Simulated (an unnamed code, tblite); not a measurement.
Removing and adding an electron: trans-Cr(H2O)2(hfac)2 (C10H6CrF12O6). Charge 0, multiplicity 5. Geometry: PBE-D4/def2-SVP. The unnamed code, gas phase; energy differences of separate SCF runs; the oxidised species is a quartet (the sextet lies 1.98 eV higher at PBE0-D4/def2-TZVP); the reduced species is a quartet (the sextet lies 0.17 eV higher at PBE0-D4/def2-TZVP).

```xyz
35

Cr   -0.146   -0.019    0.052
O    -0.085    1.014   -2.153
H    -0.706    0.587   -2.773
H     0.780    0.612   -2.376
O     0.924   -0.878    2.054
H     0.462   -0.583    2.862
H     1.690   -0.271    1.990
O     1.289   -1.081   -0.851
C     1.242   -2.333   -1.099
C     2.539   -2.877   -1.720
F     3.580   -2.671   -0.890
F     2.794   -2.227   -2.879
F     2.472   -4.198   -1.990
C     0.158   -3.200   -0.894
C    -1.075   -2.747   -0.378
C    -2.204   -3.792   -0.251
F    -3.338   -3.245    0.197
F    -1.833   -4.776    0.602
F    -2.451   -4.368   -1.452
O    -1.369   -1.569   -0.003
H     0.265   -4.256   -1.170
O    -1.622    1.162    0.601
C    -1.538    2.404    0.872
C    -2.895    3.055    1.198
F    -3.432    2.477    2.293
F    -3.751    2.886    0.172
F    -2.785    4.380    1.438
C    -0.371    3.194    0.911
C     0.904    2.644    0.694
C     2.145    3.546    0.811
F     2.861    3.508   -0.329
F     2.937    3.101    1.815
F     1.830    4.833    1.069
O     1.188    1.428    0.434
H    -0.459    4.261    1.143
```

The xTB rows come from tblite. Single mean-field runs in def2-TZVP are fitted with def2-universal-jkfit. The order of the spin states hangs on the level: the triplet lies 1.09 eV below the quintet at LDA (SPW92)/def2-TZVP, but 1.19 eV above it at HF/def2-TZVP. The triplet is doubtful at HF/def2-TZVP (⟨S²⟩ 3.17, where a pure state has 2.00). At PBE0-D4/def2-TZVP a sextet of charge -1 lies 0.06 eV below the quartet, each at its own geometry.

Task: Estimate orbital energies and vertical ionisation energies and electron affinities at: GFN1-xTB; GFN2-xTB; HF/def2-TZVP; LDA (SPW92)/def2-TZVP; PBE-D4/def2-TZVP; r2SCAN-D4/def2-TZVP; B97M-V/def2-TZVP; PBE0-D4/def2-TZVP.

Result: 
```json
{"level": "GFN1-xTB", "−HOMO (eV)": "–", "vertical IE (eV)": "13.31", "−LUMO (eV)": "–", "vertical EA (eV)": "9.16", "HOMO–LUMO gap (eV)": "–", "IE − EA (eV)": "4.15"}
{"level": "GFN2-xTB", "−HOMO (eV)": "–", "vertical IE (eV)": "12.17", "−LUMO (eV)": "–", "vertical EA (eV)": "8.48", "HOMO–LUMO gap (eV)": "–", "IE − EA (eV)": "3.68"}
{"level": "HF/def2-TZVP", "−HOMO (eV)": "10.08", "vertical IE (eV)": "7.31", "−LUMO (eV)": "-0.64", "vertical EA (eV)": "–", "HOMO–LUMO gap (eV)": "10.73", "IE − EA (eV)": "–"}
{"level": "LDA (SPW92)/def2-TZVP", "−HOMO (eV)": "4.47", "vertical IE (eV)": "7.20", "−LUMO (eV)": "4.41", "vertical EA (eV)": "–", "HOMO–LUMO gap (eV)": "0.07", "IE − EA (eV)": "–"}
{"level": "PBE-D4/def2-TZVP", "−HOMO (eV)": "4.23", "vertical IE (eV)": "6.94", "−LUMO (eV)": "4.00", "vertical EA (eV)": "–", "HOMO–LUMO gap (eV)": "0.23", "IE − EA (eV)": "–"}
{"level": "r2SCAN-D4/def2-TZVP", "−HOMO (eV)": "4.45", "vertical IE (eV)": "7.08", "−LUMO (eV)": "3.85", "vertical EA (eV)": "–", "HOMO–LUMO gap (eV)": "0.60", "IE − EA (eV)": "–"}
{"level": "B97M-V/def2-TZVP", "−HOMO (eV)": "4.45", "vertical IE (eV)": "7.10", "−LUMO (eV)": "3.77", "vertical EA (eV)": "–", "HOMO–LUMO gap (eV)": "0.69", "IE − EA (eV)": "–"}
{"level": "PBE0-D4/def2-TZVP", "−HOMO (eV)": "5.95", "vertical IE (eV)": "7.44", "−LUMO (eV)": "3.14", "vertical EA (eV)": "–", "HOMO–LUMO gap (eV)": "2.81", "IE − EA (eV)": "–"}
```

Run but left out: PBE-D4/def2-TZVP, r2SCAN-D4/def2-TZVP, PBE0-D4/def2-TZVP (charge -1 quartet: ⟨S²⟩ 4.20 to 4.53, where a pure state has 3.75).   HOMO and LUMO are the levels of the spin that leaves or enters (xTB has no such levels and no spin-polarisation term). Other spin states of the ions may lie lower, which would lower the ionisation energy or raise the affinity. Raw xTB energy differences between charge states are shifted by several eV; the methods need an empirical correction for them.

Time and hardware: 18 timed runs behind this (inputs of 35 atoms), on 1 to 2 threads of AMD EPYC 7R13, plus one NVIDIA H100 GPU for 12 of the runs. For example: PBE-D4/def2-TZVP single point in the unnamed code (2 runs), 13 to 28 s each on one NVIDIA H100 GPU, with 2 threads; r2SCAN-D4/def2-TZVP single point in the unnamed code (2 runs), 19 to 29 s each on one NVIDIA H100 GPU, with 2 threads; PBE0-D4/def2-TZVP single point in the unnamed code (2 runs), 20 to 39 s each on one NVIDIA H100 GPU, with 2 threads; B97M-V/def2-TZVP single point in the unnamed code (2 runs), 24 to 44 s each on one NVIDIA H100 GPU, with 2 threads. The hosts and some GPUs were shared, so the times are rough. The unnamed code was a development build.
